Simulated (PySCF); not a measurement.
Al2(mu-Br)2(Cl)4 (Al2Br2Cl4), SMILES [Br][Al]([Cl])[Cl].[Cl][Al]([Br])[Cl] (of the two monomers; the molecule is their bridged dimer), neutral, multiplicity 1. Atoms are numbered in the order given.

```xyz
8

Al     1.6613     0.0000    -0.0008
Al    -1.6613     0.0000    -0.0008
Br     0.0000     1.7729     0.0043
Cl     2.6815     0.0000     1.8197
Cl     2.6698     0.0000    -1.8279
Br     0.0000    -1.7729     0.0043
Cl    -2.6815     0.0000     1.8197
Cl    -2.6698     0.0000    -1.8279
```
Charge 0, spin multiplicity 1.

Geometry optimised at PBE0-D3(BJ)/def2-SVP. The isomer is the one that the SMILES or the coordinates give; other isomers of the formula were not compared.

All values below come from TDA-B3LYP/def2-SVPD (PySCF 2.14.0).

Vertical excitations. Isolated molecule, no solvent. State labels are in the subgroup C2v.

| state | symmetry | energy (eV) | λ (nm) | f | main pairs |
|---|---|---|---|---|---|
| S1 | B1 | 6.53 | 190 | 0.000 | HOMO→LUMO+1 86 %, HOMO−2→LUMO 13 % |
| S2 | A1 | 6.57 | 189 | 0.000 | HOMO→LUMO 84 %, HOMO−2→LUMO+1 15 % |
| S3 | A2 | 6.58 | 188 | 0.000 | HOMO−1→LUMO+1 93 % |
| S4 | B2 | 6.64 | 187 | 0.000 | HOMO−1→LUMO 92 % |
| S5 | A2 | 6.85 | 181 | 0.000 | HOMO−3→LUMO 89 % |
| S6 | B1 | 6.89 | 180 | 0.000 | HOMO−2→LUMO 84 % |
| T1 | B1 | 6.34 | 196 | 0 | HOMO→LUMO+1 74 %, HOMO−2→LUMO 23 % |
| T2 | A1 | 6.35 | 195 | 0 | HOMO→LUMO 76 %, HOMO−2→LUMO+1 20 % |
Triplets are in the Tamm–Dancoff approximation.
